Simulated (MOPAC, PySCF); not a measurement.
The same groups moved round the core (propene cyano+silyl). Isolated molecules, 0 K electronic values unless said otherwise. One relaxed conformer stands for each flexible species; it need not be the lowest. Strings in code marks are SMILES.

Quantity: electronic energy of isomers of C4H7NSi relative to `C/C=C(/[SiH3])C#N`, in kJ/mol. Semi-empirical values (MOPAC) are differences of heats of formation.

Level 1: PBE-D3(BJ)/def2-TZVP // B3LYP-D3(BJ)/def2-TZVP (PySCF)
Level 2: PBE/6-31G* // B3LYP-D3(BJ)/def2-TZVP (PySCF)
Level 3: SVWN5/6-31G* // B3LYP-D3(BJ)/def2-TZVP (PySCF)
Level 4: AM1 // B3LYP-D3(BJ)/def2-TZVP (MOPAC)

| species | level 1 | level 2 | level 3 | level 4 |
|---|---|---|---|---|
| `C=C[C@@H]([SiH3])C#N` | 34.19 | (withheld) | (withheld) | 26.99 |
| `C/C([SiH3])=C/C#N` | 12.41 | 12.83 | 11.74 | (withheld) |
| `N#CC/C=C/[SiH3]` | 31.39 | 33.00 | 37.63 | 8.51 |

Q: Complete the blanks.

A: 
- `C=C[C@@H]([SiH3])C#N`, level 2: 41.41
- `C=C[C@@H]([SiH3])C#N`, level 3: 43.0
- `C/C([SiH3])=C/C#N`, level 4: 20.65
